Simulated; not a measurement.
Method: the program with B3LYP-D3(BJ)/def2-TZVP. In this run the bonds changed from the drawn structure N[C@@H]1C=[SiH]1. No frequencies were computed at this level; a stability line speaks of the orbitals, not of the geometry.

Input:
```yaml
crystal:
  periodic: [false, false, false]
  atoms:
    - { symbol: N, position_ang: [-1.03044, -0.605619, -0.4775] }
    - { symbol: C, position_ang: [-0.471965, 0.332116, 0.509753] }
    - { symbol: C, position_ang: [0.508369, 1.210013, 0.044035] }
    - { symbol: Si, position_ang: [1.840183, 0.187361, 0.310642] }
    - { symbol: H, position_ang: [-2.031306, -0.726556, -0.327601] }
    - { symbol: H, position_ang: [-0.61326, -1.532019, -0.394266] }
    - { symbol: H, position_ang: [-0.513629, 0.062083, 1.560264] }
    - { symbol: H, position_ang: [0.361129, 2.04813, -0.61807] }
    - { symbol: H, position_ang: [1.950919, -0.975509, -0.607258] }
basis:
  gaussian: { orbitals: def2-tzvp }
hamiltonian:
  xc: b3lyp
  dispersion: d3bj
relax:
  max_steps: 150
```

Output:

```
[...]
Functional definition: B3LYP
996 factors; their error is unknown
mean field evaluation 1: about -11491.9146 eV, gradient 9.9e1 eV
mean field evaluation 2: about -11212.1042 eV, gradient 2.7e2 eV
mean field evaluation 4: about -11501.2300 eV, gradient 7.5e1 eV
mean field evaluation 8: about -11519.5552 eV, gradient 2.0e0 eV
mean field evaluation 16: about -11519.5956 eV, gradient 2.4e-2 eV
mean field -11519.59559067 eV, -423.3373296950 hartree, gradient 4.1e-5 eV, S^2 0.000000; 2 other end points of the search recorded, 0 dependent functions left out
reference -11519.59583466 eV, -423.3373386612 hartree; 19, 19 occupied and 141, 141 virtual orbitals, 996 factors
relax step   1: F+E_penalty+E_count = -11519.94543394 eV  Δ(F+E_penalty+E_count) = +0.000e0 eV  max|allowed force component| = 3.234e0 eV/Å  Δτ_max = 0.0000 Å  (58 SCF iters, accepted)
these checks for a lower state are left out or cut short: starts, cluster_reference, orbital_swaps, neighbouring_geometries, increment
996 factors; their error is unknown
mean field evaluation 32: about -11520.7987 eV, gradient 6.7e-1 eV
mean field -11520.82151487 eV, -423.3823815782 hartree, gradient 1.6e-5 eV, S^2 0.000000; 0 other end points of the search recorded, 0 dependent functions left out
reference -11520.82175454 eV, -423.3823903860 hartree; 19, 19 occupied and 141, 141 virtual orbitals, 996 factors
relax step   2: F+E_penalty+E_count = -11521.16712346 eV  Δ(F+E_penalty+E_count) = -1.222e0 eV  max|allowed force component| = 1.746e0 eV/Å  Δτ_max = 0.1945 Å  (40 SCF iters, accepted)
these checks for a lower state are left out or cut short: starts, cluster_reference, orbital_swaps, neighbouring_geometries, increment
996 factors; their error is unknown
mean field -11521.53265628 eV, -423.4085155431 hartree, gradient 1.3e-5 eV, S^2 0.000000; 0 other end points of the search recorded, 0 dependent functions left out
reference -11521.53289391 eV, -423.4085242757 hartree; 19, 19 occupied and 141, 141 virtual orbitals, 996 factors
relax step   3: F+E_penalty+E_count = -11521.87691382 eV  Δ(F+E_penalty+E_count) = -7.098e-1 eV  max|allowed force component| = 1.230e0 eV/Å  Δτ_max = 0.1951 Å  (37 SCF iters, accepted)
these checks for a lower state are left out or cut short: starts, cluster_reference, orbital_swaps, neighbouring_geometries, increment
996 factors; their error is unknown
mean field -11521.89560482 eV, -423.4218536558 hartree, gradient 1.2e-5 eV, S^2 0.000000; 0 other end points of the search recorded, 0 dependent functions left out
reference -11521.89584416 eV, -423.4218624514 hartree; 19, 19 occupied and 141, 141 virtual orbitals, 996 factors
relax step   4: F+E_penalty+E_count = -11522.23868738 eV  Δ(F+E_penalty+E_count) = -3.618e-1 eV  max|allowed force component| = 1.463e0 eV/Å  Δτ_max = 0.1999 Å  (37 SCF iters, accepted)
these checks for a lower state are left out or cut short: starts, cluster_reference, orbital_swaps, neighbouring_geometries, increment
996 factors; their error is unknown
mean field -11522.22821467 eV, -423.4340768425 hartree, gradient 1.6e-5 eV, S^2 0.000000; 0 other end points of the search recorded, 0 dependent functions left out
reference -11522.22845804 eV, -423.4340857861 hartree; 19, 19 occupied and 141, 141 virtual orbitals, 996 factors
relax step   5: F+E_penalty+E_count = -11522.56885657 eV  Δ(F+E_penalty+E_count) = -3.302e-1 eV  max|allowed force component| = 7.753e-1 eV/Å  Δτ_max = 0.1970 Å  (32 SCF iters, accepted)
these checks for a lower state are left out or cut short: starts, cluster_reference, orbital_swaps, neighbouring_geometries, increment
996 factors; their error is unknown
mean field evaluation 64: about -11522.4760 eV, gradient 2.2e-3 eV
mean field -11522.49022578 eV, -423.4437055730 hartree, gradient 9.5e-6 eV, S^2 0.000000; 0 other end points of the search recorded, 0 dependent functions left out
reference -11522.49047196 eV, -423.4437146201 hartree; 19, 19 occupied and 141, 141 virtual orbitals, 996 factors
relax step   6: F+E_penalty+E_count = -11522.82975173 eV  Δ(F+E_penalty+E_count) = -2.609e-1 eV  max|allowed force component| = 6.088e-1 eV/Å  Δτ_max = 0.1923 Å  (38 SCF iters, accepted)
these checks for a lower state are left out or cut short: starts, cluster_reference, orbital_swaps, neighbouring_geometries, increment
996 factors; their error is unknown
mean field -11522.70155520 eV, -423.4514717861 hartree, gradient 9.4e-6 eV, S^2 0.000000; 0 other end points of the search recorded, 0 dependent functions left out
reference -11522.70180315 eV, -423.4514808980 hartree; 19, 19 occupied and 141, 141 virtual orbitals, 996 factors
relax step   7: F+E_penalty+E_count = -11523.04172548 eV  Δ(F+E_penalty+E_count) = -2.120e-1 eV  max|allowed force component| = 7.970e-1 eV/Å  Δτ_max = 0.1952 Å  (38 SCF iters, accepted)
these checks for a lower state are left out or cut short: starts, cluster_reference, orbital_swaps, neighbouring_geometries, increment
996 factors; their error is unknown
mean field -11522.89030613 eV, -423.4584082548 hartree, gradient 9.3e-6 eV, S^2 0.000000; 0 other end points of the search recorded, 0 dependent functions left out
reference -11522.89055450 eV, -423.4584173822 hartree; 19, 19 occupied and 141, 141 virtual orbitals, 996 factors
relax step   8: F+E_penalty+E_count = -11523.22817749 eV  Δ(F+E_penalty+E_count) = -1.865e-1 eV  max|allowed force component| = 1.005e0 eV/Å  Δτ_max = 0.1906 Å  (36 SCF iters, accepted)
these checks for a lower state are left out or cut short: starts, cluster_reference, orbital_swaps, neighbouring_geometries, increment
996 factors; their error is unknown
mean field -11523.06538341 eV, -423.4648422262 hartree, gradient 1.6e-5 eV, S^2 0.000000; 0 other end points of the search recorded, 0 dependent functions left out
reference -11523.06563570 eV, -423.4648514974 hartree; 19, 19 occupied and 141, 141 virtual orbitals, 996 factors
relax step   9: F+E_penalty+E_count = -11523.40106468 eV  Δ(F+E_penalty+E_count) = -1.729e-1 eV  max|allowed force component| = 9.781e-1 eV/Å  Δτ_max = 0.1932 Å  (30 SCF iters, accepted)
these checks for a lower state are left out or cut short: starts, cluster_reference, orbital_swaps, neighbouring_geometries, increment
996 factors; their error is unknown
mean field evaluation 96: about -11523.2109 eV, gradient 1.9e-3 eV
mean field -11523.21086557 eV, -423.4701885970 hartree, gradient 1.6e-5 eV, S^2 0.000000; 0 other end points of the search recorded, 0 dependent functions left out
reference -11523.21111803 eV, -423.4701978747 hartree; 19, 19 occupied and 141, 141 virtual orbitals, 996 factors
relax step  10: F+E_penalty+E_count = -11523.54350601 eV  Δ(F+E_penalty+E_count) = -1.424e-1 eV  max|allowed force component| = 1.365e0 eV/Å  Δτ_max = 0.1985 Å  (30 SCF iters, accepted)
these checks for a lower state are left out or cut short: starts, cluster_reference, orbital_swaps, neighbouring_geometries, increment
996 factors; their error is unknown
mean field -11523.32796342 eV, -423.4744918633 hartree, gradient 2.5e-5 eV, S^2 0.000000; 0 other end points of the search recorded, 0 dependent functions left out
reference -11523.32821410 eV, -423.4745010759 hartree; 19, 19 occupied and 141, 141 virtual orbitals, 996 factors
relax step  11: F+E_penalty+E_count = -11523.65885063 eV  Δ(F+E_penalty+E_count) = -1.153e-1 eV  max|allowed force component| = 1.196e0 eV/Å  Δτ_max = 0.2000 Å  (31 SCF iters, accepted)
these checks for a lower state are left out or cut short: starts, cluster_reference, orbital_swaps, neighbouring_geometries, increment
996 factors; their error is unknown
mean field -11523.42221885 eV, -423.4779556867 hartree, gradient 1.2e-5 eV, S^2 0.000000; 0 other end points of the search recorded, 0 dependent functions left out
reference -11523.42246907 eV, -423.4779648821 hartree; 19, 19 occupied and 141, 141 virtual orbitals, 996 factors
relax step  12: F+E_penalty+E_count = -11523.74997430 eV  Δ(F+E_penalty+E_count) = -9.112e-2 eV  max|allowed force component| = 1.079e0 eV/Å  Δτ_max = 0.1945 Å  (32 SCF iters, accepted)
these checks for a lower state are left out or cut short: starts, cluster_reference, orbital_swaps, neighbouring_geometries, increment
996 factors; their error is unknown
mean field -11523.52447231 eV, -423.4817134321 hartree, gradient 1.2e-5 eV, S^2 0.000000; 0 other end points of the search recorded, 0 dependent functions left out
reference -11523.52472115 eV, -423.4817225767 hartree; 19, 19 occupied and 141, 141 virtual orbitals, 996 factors
relax step  13: F+E_penalty+E_count = -11523.85220166 eV  Δ(F+E_penalty+E_count) = -1.022e-1 eV  max|allowed force component| = 3.905e-1 eV/Å  Δτ_max = 0.2000 Å  (37 SCF iters, accepted)
these checks for a lower state are left out or cut short: starts, cluster_reference, orbital_swaps, neighbouring_geometries, increment
996 factors; their error is unknown
mean field evaluation 128: about -11523.5528 eV, gradient 8.6e-6 eV
mean field -11523.55275200 eV, -423.4827526912 hartree, gradient 8.6e-6 eV, S^2 0.000000; 0 other end points of the search recorded, 0 dependent functions left out
reference -11523.55300404 eV, -423.4827619539 hartree; 19, 19 occupied and 141, 141 virtual orbitals, 996 factors
relax step  14: F+E_penalty+E_count = -11523.87838867 eV  Δ(F+E_penalty+E_count) = -2.619e-2 eV  max|allowed force component| = 5.091e-1 eV/Å  Δτ_max = 0.2000 Å  (37 SCF iters, accepted)
these checks for a lower state are left out or cut short: starts, cluster_reference, orbital_swaps, neighbouring_geometries, increment
996 factors; their error is unknown
mean field -11523.56436380 eV, -423.4831794173 hartree, gradient 1.0e-5 eV, S^2 0.000000; 0 other end points of the search recorded, 0 dependent functions left out
reference -11523.56461575 eV, -423.4831886763 hartree; 19, 19 occupied and 141, 141 virtual orbitals, 996 factors
relax step  15: F+E_penalty+E_count = -11523.89107645 eV  Δ(F+E_penalty+E_count) = -1.269e-2 eV  max|allowed force component| = 1.711e-1 eV/Å  Δτ_max = 0.0940 Å  (32 SCF iters, accepted)
these checks for a lower state are left out or cut short: starts, cluster_reference, orbital_swaps, neighbouring_geometries, increment
996 factors; their error is unknown
mean field -11523.56655811 eV, -423.4832600567 hartree, gradient 2.6e-5 eV, S^2 0.000000; 0 other end points of the search recorded, 0 dependent functions left out
reference -11523.56680995 eV, -423.4832693116 hartree; 19, 19 occupied and 141, 141 virtual orbitals, 996 factors
relax step  16: F+E_penalty+E_count = -11523.89314695 eV  Δ(F+E_penalty+E_count) = -2.070e-3 eV  max|allowed force component| = 6.153e-2 eV/Å  Δτ_max = 0.0150 Å  (31 SCF iters, accepted)
these checks for a lower state are left out or cut short: starts, cluster_reference, orbital_swaps, neighbouring_geometries, increment
996 factors; their error is unknown
mean field -11523.56659112 eV, -423.4832612696 hartree, gradient 2.6e-5 eV, S^2 0.000000; 0 other end points of the search recorded, 0 dependent functions left out
reference -11523.56684295 eV, -423.4832705244 hartree; 19, 19 occupied and 141, 141 virtual orbitals, 996 factors
relax step  17: F+E_penalty+E_count = -11523.89324410 eV  Δ(F+E_penalty+E_count) = -9.715e-5 eV  max|allowed force component| = 2.790e-2 eV/Å  Δτ_max = 0.0046 Å  (32 SCF iters, accepted)
these checks for a lower state are left out or cut short: starts, cluster_reference, orbital_swaps, neighbouring_geometries, increment
996 factors; their error is unknown
mean field -11523.56664842 eV, -423.4832633756 hartree, gradient 2.6e-5 eV, S^2 0.000000; 0 other end points of the search recorded, 0 dependent functions left out
reference -11523.56690027 eV, -423.4832726307 hartree; 19, 19 occupied and 141, 141 virtual orbitals, 996 factors
relax step  18: F+E_penalty+E_count = -11523.89326863 eV  Δ(F+E_penalty+E_count) = -2.454e-5 eV  max|allowed force component| = 4.140e-3 eV/Å  Δτ_max = 0.0023 Å  (33 SCF iters, accepted)
996 factors; their error is unknown
mean field evaluation 160: about -11523.5664 eV, gradient 3.8e-1 eV
mean field -11523.56664842 eV, -423.4832633756 hartree, gradient 2.6e-5 eV, S^2 0.000000; 1 other end points of the search recorded, 0 dependent functions left out
reference -11523.56690027 eV, -423.4832726307 hartree; 19, 19 occupied and 141, 141 virtual orbitals, 996 factors
Total energy: -11523.89352048 eV, -423.4952757020 hartree
Atom 0 at    -1.644620    -0.361101    -0.195201 Å, force     0.003987     0.000738     0.001672 eV/Å
Atom 1 at    -0.457740    -0.146506     0.408714 Å, force     0.002481     0.000389    -0.001368 eV/Å
Atom 2 at     0.720809     0.185526    -0.192172 Å, force    -0.004140    -0.000659    -0.002244 eV/Å
Atom 3 at     2.192690     0.420289     0.877769 Å, force    -0.001675    -0.000816     0.003811 eV/Å
Atom 4 at    -2.463827    -0.602372     0.331536 Å, force     0.000764     0.000243    -0.002336 eV/Å
Atom 5 at    -1.733982    -0.282766    -1.193666 Å, force    -0.000905    -0.000230     0.001635 eV/Å
Atom 6 at    -0.491040    -0.261374     1.489545 Å, force    -0.001101    -0.000073     0.001428 eV/Å
Atom 7 at     0.711470     0.290713    -1.275794 Å, force    -0.000921    -0.000087    -0.000588 eV/Å
Atom 8 at     3.166240     0.757591    -0.250732 Å, force     0.001511     0.000495    -0.002011 eV/Å
Dipole moment:    -1.003103    -0.204686    -0.274792 e Å
```

Cost: around 3 core-minutes (rough).
